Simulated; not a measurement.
Frontier orbitals of `O=C=[N][Ga]([N]=C=O)[N]=C=O`.

Charge 0, multiplicity 1. Correlated methods include outer-core shells of Ga, which these sets cover unevenly. Scalar relativity is left out up to krypton. The structure was optimised at the PBE0-D4/def2-TZVP level. It is one conformer, not always the lowest. Basis def2-TZVPP, the Gaussian-basis code of the program.

A caution on the coupled-cluster cation, which keeps the state that its UHF reference found: spin contamination of the cation.

```tsv
functional	HOMO (eV)	LUMO (eV)	gap (eV)
LDA (SPW92)	-8.01	-2.97	5.04
PBE	-7.75	-2.61	5.14
r2SCAN	-8.07	-2.36	5.71
B97M-V	-8.05	-2.43	5.62
PBE0	-9.16	-1.82	7.34
r2SCAN0	-9.40	-1.67	7.73
BHLYP	-10.48	-1.04	9.44
ωB97M-V	-11.39	-0.03	11.36
```

(1) What is the vertical ionisation energy at frozen-core CCSD(T)/def2-TZVPP? (Estimate.)

## Answers

(1) The calculation gave: 11.45 eV (T1 of the cation 0.031).

A quarter of exact exchange (PBE0) shifts PBE's HOMO by −1.41 eV and its LUMO by +0.79 eV; full exchange at long range (ωB97M-V) shifts them by −3.64 and +2.58 eV. The gap opens from 5.14 to 11.36 eV, since occupied levels lose self-interaction and empty ones feel all the electrons. −ε(HOMO) differs from that ionisation energy by −3.70 eV with PBE and −0.06 eV with ωB97M-V.

Wall-clock times of runs on this molecule (10 atoms): PBE0-D4/def2-TZVPP single point, 7.5 s; wB97M-V/def2-TZVPP single point, 11 s; CCSD(T)/def2-TZVPP single point, 34 s; PBE0-D4/def2-TZVP vibrational analysis, 3.5 min. They ran on one NVIDIA H100 GPU, with 2 threads of AMD EPYC 7R13. The hosts and some GPUs were shared, and the program was a development build.
